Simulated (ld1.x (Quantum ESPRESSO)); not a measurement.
## lithium: PAW pseudisation with LDA (PZ), scalar-relativistic reference atom.

The input file (ld1.x (Quantum ESPRESSO) 7.5):

```
&input
   title='Li', zed=3., rel=1, dft='PZ', iswitch=3,
   config='[He] 2s1 2p0 3d-2',
   nld=3, rlderiv=4.95, eminld=-2.0, emaxld=5.0, deld=0.02
 /
 &inputp
   pseudotype=3, lpaw=.true., tm=.true., lloc=-2, rcloc=3.30,
   nlcc=.true., new_core_ps=.true.,
   which_augfun='PSQ', rmatch_augfun_nc=.true.,
   file_pseudopw='Li.UPF', file_wfcaegen='ae.wfc', file_wfcncgen='nc.wfc', file_beta='beta', file_chi='chi', file_wfcusgen='us.wfc'
 /
6
2S  1  0   1.00   0.00  2.30  2.95  0.0
2S  1  0   0.00   0.90  2.30  2.95  0.0
2P  2  1   0.00   0.00  3.55  4.25  0.0
2P  2  1   0.00   4.60  3.55  4.25  0.0
3D  3  2  -2.00   0.50  3.85  4.55  0.0
3D  3  2  -2.00   2.30  3.85  4.55  0.0
 &test
   configts(1)='2s1 2p0'
 /
```

Command:

```bash
ld1.x < Li.in > Li.out
```

Resulting log (shortened: banner, matrices, multipoles, cross overlaps and the repeated all-electron block are left out):

```
Program LD1 v.7.5
     --------------------------- All-electron run ----------------------------

     Li
     scalar relativistic calculation

     atomic number is  3.00
     dft =PZ   lsd =0 sic =0 latt =0  beta=0.20 tr2=1.0E-14
     Exchange-correlation= PZ
                           (   1   1   0   0   0   0   0)
     mesh =1017 r(mesh) =  99.62247 a.u. xmin = -7.00 dx = 0.01250
     1 Ry =  13.60569312 eV, c = 137.03599908

     n l     nl                  e(Ry)          e(Ha)          e(eV)
     1 0     1S 1( 2.00)        -3.7559        -1.8779       -51.1013
     2 0     2S 1( 1.00)        -0.2114        -0.1057        -2.8768
     2 1     2P 1( 0.00)        -0.0829        -0.0415        -1.1282

     final scf error:  4.7E-15 reached in  14 iterations

     Etot =     -14.669720 Ry,      -7.334860 Ha,    -199.591708 eV

     Ekin =      14.477654 Ry,       7.238827 Ha,     196.978513 eV
     Encl =     -33.827029 Ry,     -16.913514 Ha,    -460.240172 eV
     Eh   =       7.982512 Ry,       3.991256 Ha,     108.607605 eV
     Exc  =      -3.302857 Ry,      -1.651428 Ha,     -44.937653 eV

     normalization and overlap integrals

     s(1S/1S) =  1.000000  <r> =   0.5887  <r2> =    0.4765  r(max) =   0.3638
     s(2S/2S) =  1.000000  <r> =   3.9312  <r2> =   18.4427  r(max) =   3.1233
     s(2P/2P) =  1.000000  <r> =   5.0086  <r2> =   30.9523  r(max) =   3.9114

     ------------------------ End of All-electron run ------------------------

     --------------------- Generating PAW atomic setup --------------------

      Generating local potential from pseudized AE potential:
      Matching radius rcloc =   3.3000
      Enforcing V''(0)=0 (lloc=-2)

      Local pseudo, rcloc= 3.325 Estimated cut-off energy=     2.57 Ry

      Computing core charge for nlcc:

       r > 1.51 : true rho core
      Core charge pseudized with two Bessel functions
      Integrated core pseudo-charge :   0.63
      Wfc-us  2S rcutus= 2.934  Estimated cut-off energy=     5.09 Ry
      Wfc-us  2S rcutus= 2.934  Estimated cut-off energy=     8.34 Ry
      Wfc-us  2P rcutus= 4.269  Estimated cut-off energy=     4.15 Ry
      Wfc-us  2P rcutus= 4.269  Estimated cut-off energy=     6.02 Ry
      Wfc-us  3D rcutus= 4.602  Estimated cut-off energy=     5.55 Ry
      Wfc-us  3D rcutus= 4.602  Estimated cut-off energy=     5.92 Ry

     Required augmentation: PSQ   radius:    4.550000

     Q pseudized with Bessel functions
     Expected ecutrho=      48.2337 due to l1=  0   l2=  2

     Estimated PAW energy =   -3.429872 Ryd

     ------------------- End of pseudopotential generation -------------------

     Computing logarithmic derivative in   4.92910
     Computing logarithmic derivative in   4.92910
     Computing the partial wave expansion
     R is outside the sphere for l=    0 j= 0.00
     R is outside the sphere for l=    0 j= 0.00
     R is outside the sphere for l=    1 j= 0.00
     R is outside the sphere for l=    1 j= 0.00
     R is outside the sphere for l=    2 j= 0.00
     R is outside the sphere for l=    2 j= 0.00

     ---------------------- Testing the pseudopotential ----------------------

     Li
     scalar relativistic calculation

     atomic number is  3.00   valence charge is  1.00
     dft = SLA  PZ   NOGX NOGC   lsd =0 sic =0 latt =0  beta=0.20 tr2=1.0E-14
     mesh =1017 r(mesh) =  99.62247 xmin = -7.00 dx = 0.01250

     n l     nl             e AE (Ry)        e PS (Ry)    De AE-PS (Ry)
     1 0     2S   1( 1.00)       -0.21144       -0.21144        0.00000
     2 1     2P   1( 0.00)       -0.08292       -0.08292        0.00000

     eps = 6.7E-15  iter =  1

     Etot =     -14.669720 Ry,      -7.334860 Ha,    -199.591708 eV
     Etotps =    -3.429872 Ry,      -1.714936 Ha,     -46.665787 eV

     Ekin =       0.467160 Ry,       0.233580 Ha,       6.356038 eV
     Encl =      -0.825019 Ry,      -0.412510 Ha,     -11.224957 eV
     Ehrt =       0.230843 Ry,       0.115422 Ha,       3.140785 eV
     Ecxc =      -3.302857 Ry,      -1.651428 Ha,     -44.937653 eV
     (Ecc =      -0.431730 Ry,      -0.215865 Ha,      -5.873992 eV)

     ---------------------- End of pseudopotential test ----------------------
```

The ghost test of this file was not conclusive. Its overlap operator is not positive definite in a basis up to 400 Ry (lowest eigenvalue p -0.05), so the file is unfit for use: the generalised eigenproblem breaks down once the basis is large enough, and its test numbers describe a broken file.

Generation and configuration tests took about 0.82 s on one core of a shared server CPU.

Transferability test of the new file with ld1.x, input:

```
&input
   title='Li', zed=3., rel=1, dft='PZ', iswitch=2,
   config='[He] 2s1 2p0 3d-2'
 /
 &test
   file_pseudo='Li.UPF', nconf=5,
   configts(1)='2s1 2p0',
   configts(2)='2s0.5 2p0',
   configts(3)='2s0 2p1',
   configts(4)='2s1 2p0', lsdts(4)=1,
   configts(5)='2s0.5 2p0', lsdts(5)=1
 /
```

```bash
ld1.x < Li.test.in > Li.test.out
```

Pseudopotential blocks of its output, shortened (energy terms left out):

```
     ---------------------- Testing the pseudopotential ----------------------

     n l     nl             e AE (Ry)        e PS (Ry)    De AE-PS (Ry)
     1 0     2S   1( 1.00)       -0.21144       -0.21144        0.00000
     2 1     2P   1( 0.00)       -0.08292       -0.08292        0.00000

     eps = 6.7E-15  iter =  1

     Etot =     -14.669720 Ry,      -7.334860 Ha,    -199.591708 eV
     Etotps =    -3.429872 Ry,      -1.714936 Ha,     -46.665787 eV

     ---------------------- End of pseudopotential test ----------------------

          ---------------------- Testing the pseudopotential ----------------------

     n l     nl             e AE (Ry)        e PS (Ry)    De AE-PS (Ry)
     1 0     2S   1( 0.50)       -0.39112       -0.39135        0.00022
     2 1     2P   1( 0.00)       -0.24726       -0.24463       -0.00263

     eps = 4.9E-15  iter =  4

     Etot =     -14.519452 Ry,      -7.259726 Ha,    -197.547213 eV
     Etotps =    -3.279566 Ry,      -1.639783 Ha,     -44.620771 eV
     dEtot_ae =       0.150268 Ry
     dEtot_ps =       0.150306 Ry,   Delta E=      -0.000038 Ry

     ---------------------- End of pseudopotential test ----------------------

          ---------------------- Testing the pseudopotential ----------------------

     n l     nl             e AE (Ry)        e PS (Ry)    De AE-PS (Ry)
     1 0     2S   1( 0.00)       -0.24578       -0.24777        0.00199
     2 1     2P   1( 1.00)       -0.11633       -0.11760        0.00126

     eps = 3.1E-15  iter =  7

     Etot =     -14.540819 Ry,      -7.270410 Ha,    -197.837924 eV
     Etotps =    -3.300703 Ry,      -1.650351 Ha,     -44.908348 eV
     dEtot_ae =       0.128901 Ry
     dEtot_ps =       0.129169 Ry,   Delta E=      -0.000269 Ry

     ---------------------- End of pseudopotential test ----------------------

          ---------------------- Testing the pseudopotential ----------------------

     n l     nl             e AE (Ry)        e PS (Ry)    De AE-PS (Ry)
     1 0     2S   1( 1.00)       -0.23267       -0.23267        0.00000
     2 1     2P   1( 0.00)       -0.09843       -0.09836       -0.00007
     1 0     2S   2( 0.00)       -0.13828       -0.13850        0.00022
     2 1     2P   2( 0.00)       -0.02980       -0.02961       -0.00019

     eps = 6.9E-15  iter =  5

     Etot =     -14.686855 Ry,      -7.343427 Ha,    -199.824837 eV
     Etotps =    -3.446992 Ry,      -1.723496 Ha,     -46.898713 eV
     dEtot_ae =      -0.017135 Ry
     dEtot_ps =      -0.017120 Ry,   Delta E=      -0.000015 Ry

     ---------------------- End of pseudopotential test ----------------------

          ---------------------- Testing the pseudopotential ----------------------

     n l     nl             e AE (Ry)        e PS (Ry)    De AE-PS (Ry)
     1 0     2S   1( 0.50)       -0.41042       -0.41064        0.00021
     2 1     2P   1( 0.00)       -0.26344       -0.26012       -0.00332
     1 0     2S   2( 0.00)       -0.33796       -0.33860        0.00064
     2 1     2P   2( 0.00)       -0.20150       -0.19972       -0.00178

     eps = 6.1E-15  iter =  5

     Etot =     -14.526142 Ry,      -7.263071 Ha,    -197.638236 eV
     Etotps =    -3.286241 Ry,      -1.643121 Ha,     -44.711590 eV
     dEtot_ae =       0.143578 Ry
     dEtot_ps =       0.143631 Ry,   Delta E=      -0.000053 Ry

     ---------------------- End of pseudopotential test ----------------------
```
